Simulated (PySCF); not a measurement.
**19F chemical shifts**

PySCF 2.14.0 with density-fitted response routines calculation with NMR shieldings at PBE0/pcSseg-1/GIAO and GFN2-xTB geometry; a single conformation, no relativistic terms, isolated molecule, rapidly exchanging positions averaged.

Shieldings were converted by a linear fit to measured shifts: 19F (scatter 6.0 ppm rms, 7.0 ppm with the 5 outliers that the fit left out vs CFCl3, solution or neat liquid, with a term for F on sp3 carbon). A few per cent of atoms miss by over 2 rms, more outside the fitted compound classes.

**Question.** Give the 19F shifts of `C=C/C=C(\C)C(=O)F`, `C=C(SC)[C@H](F)CO`, `FCC(F)(CF)[SiH2][SiH3]`, `C=C[C@@H]1CC(F)=CO1`.

**Answer.** 
| compound | environment | δ (ppm) |
| --- | --- | --- |
| C=C/C=C(\C)C(=O)F | fluorine bonded to C | -1.5 |
| C=C(SC)[C@H](F)CO | fluorine on an sp3 carbon | -184.4 |
| [F:1][CH2:2][C:3]([F:4])([CH2:5][F:6])[SiH2:7][SiH3:8] | F4: fluorine on an sp3 carbon | -189.2 |
| [F:1][CH2:2][C:3]([F:4])([CH2:5][F:6])[SiH2:7][SiH3:8] | F1/6: fluorine on an sp3 carbon (×2) | -218.4 |
| C=C[C@@H]1CC(F)=CO1 | vinylic fluorine | -177.3 |

Timing: 4 timed runs behind this (PBE0/pcSseg-1 NMR shielding; inputs of 15 to 17 atoms) needed 21 to 49 s of wall time each, on one thread of Arm Neoverse N1 or Arm Neoverse V1 (where recorded). Some hosts were shared with other jobs.
